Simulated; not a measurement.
Input (BHLYP/def2-TZVPD):

Input:
```yaml
crystal:
  periodic: [false, false, false]
  atoms:
    - {symbol: O, position_ang: [-1.07650537, 0.50257795, 0.25892000]}
    - {symbol: C, position_ang: [-0.19323130, -0.40550823, -0.11439835]}
    - {symbol: O, position_ang: [1.15931922, -0.02806309, -0.16211877]}
    - {symbol: H, position_ang: [-0.45136067, -0.82467520, -1.10735339]}
    - {symbol: H, position_ang: [-0.32380733, -1.26598751, 0.59018815]}
    - {symbol: H, position_ang: [1.27204489, 0.72759333, 0.42914546]}
basis:
  gaussian:
    orbitals: def2-TZVPD
hamiltonian:
  xc: {name: BHLYP}
magnetization: {spin_polarized: true, initial_magnetization: 1}
output: {forces: true}
```

Output:

```
Functional definition: BHLYP
integrals: 0.04 GiB planned
796 factors; their error is unknown
mean field: 0.58 GiB planned
mean field evaluation 1: about -5173.1136 eV, gradient 3.2e1 eV
mean field evaluation 2: about -5172.6341 eV, gradient 3.7e1 eV
mean field evaluation 4: about -5177.2882 eV, gradient 3.5e0 eV
mean field evaluation 8: about -5177.3903 eV, gradient 1.8e-1 eV
mean field evaluation 16: about -5177.4188 eV, gradient 3.4e-3 eV
mean field evaluation 32: about -5176.9252 eV, gradient 6.2e0 eV
mean field -5177.41882728 eV, -190.2666325221 hartree, gradient 1.6e-5 eV, S^2 0.757750; 2 other end points of the search recorded, 0 dependent functions left out
the calculation of the forces begins
reference -5177.41898815 eV, -190.2666384339 hartree; 13, 12 occupied and 131, 132 virtual orbitals, 796 factors
Total energy: -5177.41898815 eV, -190.2666384339 hartree
Atom 0 at    -1.076505     0.502578     0.258920 Å, force     0.084722     0.190215    -0.016807 eV/Å
Atom 1 at    -0.193231    -0.405508    -0.114398 Å, force     0.401602    -1.041619    -0.210483 eV/Å
Atom 2 at     1.159319    -0.028063    -0.162119 Å, force    -0.597187     0.624678     0.450834 eV/Å
Atom 3 at    -0.451361    -0.824675    -1.107353 Å, force     0.060034     0.292545     0.352853 eV/Å
Atom 4 at    -0.323807    -1.265988     0.590188 Å, force     0.040640     0.439889    -0.216644 eV/Å
Atom 5 at     1.272045     0.727593     0.429145 Å, force     0.010190    -0.505708    -0.359753 eV/Å
Dipole moment:    -0.004826    -0.131840     0.085565 e Å
```

It need not be the lowest isomer of its formula.
